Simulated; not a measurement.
Es LXXXIV, 16 electrons, occupied as [Ne] 3s2 3p4 (the NIST ground configuration). Calculated with a radial shooting solver on a logarithmic mesh with Libxc functionals: scalar-relativistic Kohn-Sham, LDA (Slater exchange, VWN5 correlation), spin-polarised, spherical densities, finite nucleus; open shells are filled with parallel spins first (spin-orbit coupling, left out, can overturn this in heavy ions); Fermi nuclear charge, rms radius 5.85 fm (estimated from 0.836 A^(1/3) + 0.57 fm).

Radial electron density D(r) = 4 pi r^2 rho(r):

| r (bohr) | D(r) (e/bohr) | spin D(r) |
|---|---|---|
| 0.0006317 | 18.42 | -0.000200 |
| 0.0007009 | 21.02 | -0.000115 |
| 0.0007777 | 23.95 | 0.0000259 |
| 0.0008699 | 27.50 | 0.000270 |
| 0.0009653 | 31.20 | 0.000621 |
| 0.001071 | 35.31 | 0.00114 |
| 0.001198 | 40.24 | 0.00197 |
| 0.001329 | 45.29 | 0.00310 |
| 0.001475 | 50.81 | 0.00470 |
| 0.00165 | 57.30 | 0.00717 |
| 0.001831 | 63.82 | 0.0104 |
| 0.002031 | 70.79 | 0.0150 |
| 0.002272 | 78.74 | 0.0219 |
| 0.002521 | 86.47 | 0.0309 |
| 0.002797 | 94.42 | 0.0433 |
| 0.003129 | 103.1 | 0.0619 |
| 0.003472 | 111.1 | 0.0857 |
| 0.003852 | 118.8 | 0.118 |
| 0.004309 | 126.5 | 0.165 |
| 0.004781 | 132.8 | 0.225 |
| 0.005305 | 138.2 | 0.305 |
| 0.005934 | 142.4 | 0.420 |
| 0.006584 | 144.8 | 0.562 |
| 0.007306 | 145.6 | 0.746 |
| 0.008171 | 144.5 | 1.00 |
| 0.009067 | 141.9 | 1.31 |
| 0.01006 | 138.0 | 1.69 |
| 0.01125 | 132.9 | 2.19 |
| 0.01249 | 128.2 | 2.75 |
| 0.01385 | 124.3 | 3.41 |
| 0.0155 | 122.0 | 4.20 |
| 0.0172 | 122.6 | 4.99 |
| 0.01908 | 126.3 | 5.79 |
| 0.02134 | 133.9 | 6.58 |
| 0.02368 | 143.7 | 7.15 |
| 0.02628 | 155.1 | 7.46 |
| 0.02939 | 166.7 | 7.36 |
| 0.03261 | 174.7 | 6.80 |
| 0.03618 | 177.5 | 5.75 |
| 0.04047 | 172.9 | 4.16 |
| 0.04491 | 161.1 | 2.49 |
| 0.04983 | 142.9 | 0.978 |
| 0.05574 | 119.3 | 0.0407 |
| 0.06185 | 97.31 | 0.289 |
| 0.06862 | 79.11 | 1.93 |
| 0.07676 | 66.59 | 5.27 |
| 0.08517 | 62.02 | 9.41 |
| 0.0945 | 62.40 | 13.7 |
| 0.1057 | 64.43 | 17.5 |
| 0.1173 | 64.03 | 19.2 |
| 0.1301 | 59.13 | 18.7 |
| 0.1456 | 48.76 | 16.0 |
| 0.1615 | 36.37 | 12.2 |
| 0.1792 | 24.05 | 8.28 |
| 0.2005 | 13.30 | 4.69 |
| 0.2224 | 6.625 | 2.39 |
| 0.2468 | 2.826 | 1.05 |
| 0.2761 | 0.9348 | 0.355 |
| 0.3063 | 0.2760 | 0.107 |
| 0.3399 | 0.06648 | 0.0265 |
| 0.3802 | 0.01116 | 0.00456 |
| 0.4218 | 0.001645 | 0.000688 |

D(r) has 3 maxima, at r = 0.00725, 0.0359, 0.110 bohr, and minima at 0.0160, 0.0886 bohr, inside which lie 1.87, 10.55 electrons.

Timing: the calculation behind this needed 0.12 s of wall time on one thread (processor not recorded).
